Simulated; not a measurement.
A made-up structure of C2H3OSi (charge -1), closed shell:

C1  (-0.856, 0.935, -0.122)
C2  (0.023, -0.069, -0.211)
Si3  (1.582, -1.062, -0.378)
O4  (-0.217, -1.389, -0.267)
H5  (-1.929, 0.750, -0.082)
H6  (-0.297, 0.465, 0.647)
H7  (1.907, -1.128, 1.143)
(Å)

It is relaxed with PBE-D4/def2-SVPD and then PBE0-D4/def2-TZVPD. Atoms count as bonded within 1.22 times the sum of their covalent radii (H–H: 0.88 Å). The end point is not checked to be a true minimum.

Task: Does its bonding change? (Judge from chemistry; the calculation decides.)

Result: By the calculation: Yes. Formed: none; broken: C2–H6.

Where it ends: The first stage lowers the energy by 3.92 eV in 15 steps. It ends as C₂H₃OSi ([CH2][C]1[O][SiH]1), total charge -1:
```xyz
7
angstrom
C -0.8390 0.7146 0.1683
C 0.0778 -0.2172 -0.1143
Si 1.6787 -1.1141 -0.3906
O -0.1092 -1.4621 -0.5818
H -1.9040 0.5249 0.0332
H -0.5343 1.6839 0.5454
H 1.8430 -1.6265 1.0692
```

Labels in which every atom is bracketed show which atoms are joined, not bond orders.

For scale, one of the runs: PBE0-D4/def2-TZVPD relaxation, 184 basis functions, launched by `dft run in.yaml --threads 2 --pin off --events-out ev --progress --plain --max-ram 4352MiB`. Hardware: 2 CPU threads of an Arm Neoverse V1, shared host. Wall time about 47 s.
